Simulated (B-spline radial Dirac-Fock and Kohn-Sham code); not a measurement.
Auger decay of the N2 hole in Es⁺

System: the Es⁺ ion in the configuration [Rn] 5f11 7s1.

The run's input, task.json:

```json
{"items": [{
  "Z": 99,
  "q": 1,
  "cfg": [[1, 0, 2], [2, 0, 2], [2, 1, 6], [3, 0, 2], [3, 1, 6], [3, 2, 10], [4, 0, 2], [4, 1, 6], [4, 2, 10], [4, 3, 14], [5, 0, 2], [5, 1, 6], [5, 2, 10], [5, 3, 11], [6, 0, 2], [6, 1, 6], [7, 0, 1]],
  "A": 252,
  "rrms": 5.8505,
  "do": ["binding", "quiet", "decay"],
  "holes": ["K", "L1", "L2", "L3", "M1", "M2", "M3", "M4", "M5", "N1", "N2", "N3", "N4", "N5", "N6", "N7"]
}]}
```

Command: `python xray_run.py task.json out`

Method: independent-particle rates on relativistic LDA orbitals of the hole state (multipoles up to L = 3, Coulomb Auger matrix elements, transition energies from Dirac-Fock). Computed with a B-spline atomic structure program. Kinetic energies are configuration averages from the vacuum level; the two-hole energies are estimated from single-hole states.

| transition | kinetic energy (eV) | width (meV) | share (%) |
| --- | --- | --- | --- |
| N2-N4N6 | – | 602 | 4.9 |
| N2-N3O3 | 52.62 | 353 | 2.9 |
| N2-N4N7 | – | 1950 | 15.8 |
| N2-N5N6 | – | 967 | 7.8 |
| N2-N5N7 | – | 270 | 2.2 |
| N2-N3O4 | 174.3 | 232 | 1.9 |
| N2-N4O1 | 185.8 | 735 | 6.0 |
| N2-N3O5 | 188.3 | 327 | 2.7 |
| N2-N4O2 | 268.1 | 612 | 5.0 |
| N2-N5O2 | 330.8 | 500 | 4.1 |
| N2-N4O3 | 358.8 | 653 | 5.3 |
| N2-N4O4 | 481.8 | 343 | 2.8 |
| N2-N4O5 | 494.9 | 469 | 3.8 |
| N2-N6O2 | – | 425 | 3.4 |
| N2-N7O2 | – | 644 | 5.2 |
| N2-N7O4 | – | 301 | 2.4 |

A dash stands for an energy that rests on an unreliable hole state.

Coster-Kronig rates are the weakest part of this model and often come out 1.5 to 2.5 times too large. Super-Coster-Kronig decay this fast strains the one-particle picture, and such widths tend to come out too large. The listed channels hold 76 % of the non-radiative rate. Summed by principal shells, of 12.3 eV in all: NNO 56.5 %, NNN 32.8 %, NNP 5.5 %, NOO 4.3 %, NOP 0.7 %.
